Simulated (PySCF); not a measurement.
Cl2GeH4OSi. Atoms are numbered in the order given.

```xyz
9

O      0.7741     1.9558     0.0000
Si     0.5357     0.3217     0.0000
Cl     1.4387    -0.5308    -1.6697
Cl     1.4387    -0.5308     1.6697
Ge    -1.7941    -0.1165     0.0000
H      1.6815     2.2891     0.0000
H     -2.4391     0.4893     1.2600
H     -2.0020    -1.6418     0.0000
H     -2.4391     0.4893    -1.2600
```
Charge 0, spin multiplicity 1.

Geometry: B3LYP-D3(BJ)/def2-SVP. Other conformers were not sampled.

Level of theory: PBE0/def2-TZVP (PySCF).

ESP charges are fitted to the potential on shells at 1.4 to 2.0 van der Waals radii. Atomic charges (e):

```
atom  ESP fit    IAO  meta-Löwdin
----  -------  -----  -----------
O1      -0.53  -0.78        -0.73
Si2      0.24   1.04         0.96
Cl3     -0.12  -0.32        -0.30
Cl4     -0.12  -0.32        -0.30
Ge5      0.12   0.18         0.10
H6       0.43   0.38         0.36
H7       0.00  -0.06        -0.03
H8      -0.03  -0.06        -0.03
H9       0.00  -0.06        -0.03
```
